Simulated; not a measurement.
Results of a calculation; reference values are marked as such.
Exchange energies: the exact (Fock) value of the Kohn-Sham orbitals and density-functional approximations, in hartree. Species: Ge2+ [Ar] 3d10 4s2; Xe [Xe]; Am [Rn] 5f7 7s2; Tl3+ [Xe] 4f14 5d10. Code: a radial shooting solver on a logarithmic mesh with Libxc functionals. Model: non-relativistic Kohn-Sham, LDA (Slater exchange, Perdew-Wang correlation), spin-polarised, spherical densities, point nucleus. Every spin shell is full or empty, so the densities are truly spherical. Functionals are evaluated on that one density, not self-consistently.

functional      Ge2+        Xe        Am      Tl3+
exact       -76.7806  -178.945  -454.658  -351.398
LDA          -72.465   -170.51   -438.72   -338.08
B88          -77.000   -178.97   -454.97   -351.59
PBE          -76.628   -178.17   -453.20   -350.16
revPBE       -76.788   -178.40   -453.53   -350.46
PW91         -76.962   -178.92   -454.90   -351.51
OPTX         -77.530   -181.25   -464.22   -358.12
AM05         -72.852   -171.05   -439.48   -338.78
B86b         -77.010   -178.91   -454.65   -351.35
APBE         -77.305   -179.45   -455.68   -352.21
revTPSS      -76.335   -177.26   -450.66   -348.22
r2SCAN       -76.873   -178.71   -453.67   -350.75
MS2          -76.615   -177.84   -451.64   -349.02
Tao-Mo       -76.451   -177.46   -450.94   -348.44
TASK         -74.909   -175.00   -446.89   -345.07
MVS          -76.886   -179.04   -454.83   -351.67

Cost: 4 timed runs behind this needed 0.25 to 0.49 s of wall time each, on one thread (processor not recorded).
